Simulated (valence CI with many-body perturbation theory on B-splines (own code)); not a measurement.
## Energy levels of Es LXXVIII

Method: configuration interaction combined with many-body perturbation theory (CI+MBPT): four valence electrons over a frozen Dirac-Fock core [Ar], radial functions for each j: 7 s, 7 p, 8 d, 6 f, 4 g, 1 h, with the one-electron correlation potential Σ1 (screened to all orders), the two-electron term Σ2, the three-electron term Σ3, Breit, model QED; selected single and double excitations, second order for the rest, scaled by the run's own slope (own B-spline code, finite nucleus).

The last digits are not significant, and no measured levels were compared; by estimate large intervals hold to a few tenths of a per cent, small ones and those within an open d or f shell to about a per cent. Only levels of the ground parity were solved; by the run's estimate the other parity begins above the list, which can be wrong where configurations are misplaced.

Levels 1 to 5 of 5, with energies above the lowest level, (3d3/2^4) J=0. "Leading %" is the weight of the configuration and term that name the level; weights of strongly mixed levels are sums over their largest components and can fall short, so below about 35 % the name and the second component can differ from the true leading terms, or belong to a minority configuration. In the jj column 3d3/2^4 stands for four electrons in 3d with j = 3/2. Lifetimes count E1, E2, E3, M1 and M2 decay at the calculated energies, and are blank where another channel may lead or the interval is too uncertain; long ones can be off by a factor of two.

```json
{"No.": "1", "Configuration": "3d4", "Term": "3P", "J": "0", "E (cm⁻¹)": "0", "Leading %": "62", "Leading jj": "3d3/2^4 (100 %)", "Second component": "21 % 3d4 5D", "Lifetime": ""}
{"No.": "2", "Configuration": "3d4", "Term": "5D", "J": "1", "E (cm⁻¹)": "2200200", "Leading %": "51", "Leading jj": "3d3/2^3 3d5/2 (100 %)", "Second component": "49 % 3d4 3P", "Lifetime": "4.23 ns"}
{"No.": "3", "Configuration": "3d4", "Term": "1G", "J": "4", "E (cm⁻¹)": "2318900", "Leading %": "28", "Leading jj": "3d3/2^3 3d5/2 (100 %)", "Second component": "27 % 3d4 3F", "Lifetime": ""}
{"No.": "4", "Configuration": "3d4", "Term": "1D", "J": "2", "E (cm⁻¹)": "2386300", "Leading %": "22", "Leading jj": "3d3/2^3 3d5/2 (99 %)", "Second component": "21 % 3d4 5D", "Lifetime": "5.15 μs"}
{"No.": "5", "Configuration": "3d4", "Term": "3F", "J": "3", "E (cm⁻¹)": "2419000", "Leading %": "32", "Leading jj": "3d3/2^3 3d5/2 (100 %)", "Second component": "20 % 3d4 3G", "Lifetime": ""}
```

The ionisation energy to 3d3 2D_3/2 of the next ion comes out as 10398 eV (NIST: 10400 ± 120 eV (theoretical)). All 5 levels together are meant to be complete up to 2515800 cm⁻¹.

Run time: the run behind this needed 16 s of wall time on one thread of Arm Neoverse V2. The host was shared with other jobs.
